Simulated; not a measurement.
Reactions of C₂H₈AlFSi, SMILES `[CH3][AlH][SiH2]CF`.

Gas-phase electronic energies from the program, PBE0-D4/def2-TZVP geometries. CBS: MP2 limit from def2 TZ/QZ plus the TZ coupled-cluster correction, frozen cores. This one scheme is used for every species. For Br, Se outer-core shells are correlated without core-valence functions, which leaves a few kJ/mol of doubt a bond. Scalar relativity is left out up to krypton. Each species was taken in one conformer, which may not be the lowest. Close contacts that the SMILES don't draw, and that count in the energies: F···Al 2.06 Å in `[CH3][AlH][SiH2]CF`; Al···F 2.01 Å in `FC[SiH2][NH][AlH2]`; Br···B 2.32 Å in `BCBr`.

Question: Order these by ΔE at CCSD(T)/CBS, lowest first. (Estimate.)
A. `[CH3][AlH][SiH2]CF` + `BCBr` → `[CH3][AlH][Br]` + `BC[SiH2]CF`
B. `[CH3][AlH][SiH2]CF` + `CC[NH][AlH2]` → `FC[SiH2][NH][AlH2]` + `C[CH2][AlH][CH3]`
C. `[CH3][AlH][SiH2]CF` + `O=C[SiH](O)Cl` → `[CH3][AlH][SiH2]Cl` + `O=C[SiH](O)CF`
D. `[CH3][AlH][SiH2]CF` + HCl → `[CH3][AlH][SiH2]Cl` + `CF`
E. `[CH3][AlH][SiH2]CF` + H₂ → `[CH3][AlH][SiH3]` + `CF`
F. `[CH3][AlH][SiH2]CF` → `[CH3][Al]([F])[CH2][SiH3]`
G. `[CH3][AlH][SiH2]CF` + `C[O][AlH][SeH]` → `[CH3][AlH][SiH2][SeH]` + `C[O][AlH][CH2]F`

Answer: F (-303.6 kJ/mol), A (-206.5 kJ/mol), B (-113.3 kJ/mol), D (-90.5 kJ/mol), E (-18.4 kJ/mol), C (+33.6 kJ/mol), G (+85.6 kJ/mol).

Largest T1 diagnostic: 0.014, for `O=C[SiH](O)CF`.

Wall times of runs on species here (2 to 13 atoms): PBE0-D4/def2-TZVP relaxation (18 runs), 0.15 s to 7.7 min each; PBE0-D4/def2-TZVP vibrational analysis (13 runs), 0.15 s to 5.8 min each. They ran on 2 to 4 threads of various AMD EPYC, Arm Neoverse and Intel Xeon processors (where recorded). Some hosts were shared with other jobs. The program was a development build.
